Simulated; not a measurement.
Dispersion coefficients C6 (hartree bohr^6) between ground-configuration atoms and ions, from the Casimir-Polder integral (3/pi) of alpha_A(iw) alpha_B(iw). Calculated with a radial shooting solver on a logarithmic mesh with Libxc functionals: scalar-relativistic Kohn-Sham, LDA (Slater exchange, Perdew-Wang correlation), spin-polarised, spherical densities, finite nucleus; open shells are filled with parallel spins first (spin-orbit coupling, left out, can overturn this in heavy ions); Fermi nuclear charge, rms radius of each element as measured or else 0.836 A^(1/3) + 0.57 fm. Response by self-consistent Sternheimer equations with the Hartree and adiabatic LDA kernel, the relativistic mass of each level held fixed and spin-orbit coupling left out. For heavy and open-shell atoms this level of theory can miss by tens of per cent.

C6       Lr     Ac     Sg     Ar    Rb+     Al   Re3+
Lr     2520
Ac     2907   3362
Sg     1330   1552  793.7
Ar    339.8  399.0  225.4  70.68
Rb+   286.2  335.8  195.7  63.32  57.59
Al     1192   1385  656.5  171.5  144.1  578.9
Re3+  229.4  268.4  158.7  51.94  47.87  114.4  40.64

Static polarisabilities (bohr^3): Lr ([Rn] 5f14 7s2 7p1) 169.4, Ac ([Rn] 6d1 7s2) 183.3, Sg ([Rn] 5f14 6d4 7s2) 61.48, Ar ([Ar]) 12.03, Rb+ ([Kr]) 9.461, Al ([Ne] 3s2 3p1) 65.84, Re3+ ([Xe] 4f14 5d4) 7.460. The combination rule 2 Ca Cb / ((alpha_b/alpha_a) Ca + (alpha_a/alpha_b) Cb) gives 247.8 for Rb+-Lr, against 286.2 from the integral.

Cost: 7 timed runs behind this took 0.52 to 2.8 s of wall time each (median 1.8 s), on one thread (processor not recorded).
